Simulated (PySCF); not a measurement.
BiF3, charge +1, doublet, at a GFN2-xTB geometry (such geometries of metal compounds can be far from the true shape) (a state made from the parent by changing its charge; the spin is typed, not shown lowest) (core potentials on Bi); M06L/def2-SV(P) in PySCF.

Starting point, a job that works:

PySCF was given this input:
```python
from pyscf import gto, scf, dft

mol = gto.M(
    atom='''
Bi    0.00290304   -0.00409173    0.27772636
F    -1.34783862   -1.00581275   -0.85475982
F    -0.22128843    1.68110949   -0.82694915
F     1.54235460   -0.63756186   -0.87954520
''',
    basis='def2-sv(p)',
    ecp={'Bi': 'def2-sv(p)'},
    charge=1,
    spin=1,
    verbose=4,
)

mf = dft.UKS(mol)
mf.xc = 'm06l'
mf.kernel()
```

It converges to -513.65454 Eh.

Edit:
```diff
     ecp={'Bi': 'def2-sv(p)'},
-    charge=1,
+    charge=2,
     spin=1,
```

Question: Predict the outcome of the edited job.

Answer: The charge was typed as 2. The program stops before any SCF cycle: `RuntimeError: Electron number 48 and spin 1 are not consistent`.

Edit:
```diff
     charge=1,
-    spin=1,
+    spin=3,
 )
```

Question: What does the program do after this edit?

Answer: The spin was typed as 3, another state of the same parity. The run doesn't converge: `SCF not converged.`.

Edit:
```diff
 ''',
-    basis='def2-sv(p)',
-    ecp={'Bi': 'def2-sv(p)'},
+    basis='def2-sv(pp)',
+    ecp={'Bi': 'def2-sv(pp)'},
     charge=1,
```

Question: What happens when this is run?

Answer: The basis name is misspelt as def2-sv(pp). The program stops before any SCF cycle: `pyscf.lib.exceptions.BasisNotFoundError: def2-sv(pp)`.

Edit:
```diff
 mf = dft.UKS(mol)
-mf.xc = 'm06l'
+mf.xc_code = 'm06l'
 mf.kernel()
```

Question: What does the program do after this edit?

Answer: The functional was set on a name that is no attribute, so the default LDA ran. The run ends without an error, but with the wrong result: -511.38056 Eh against -513.65454 Eh for the correct input (2.27 Eh). Signs: functional in use LDA,VWN in place of m06l; <S^2> 0.75 in place of 0.76.
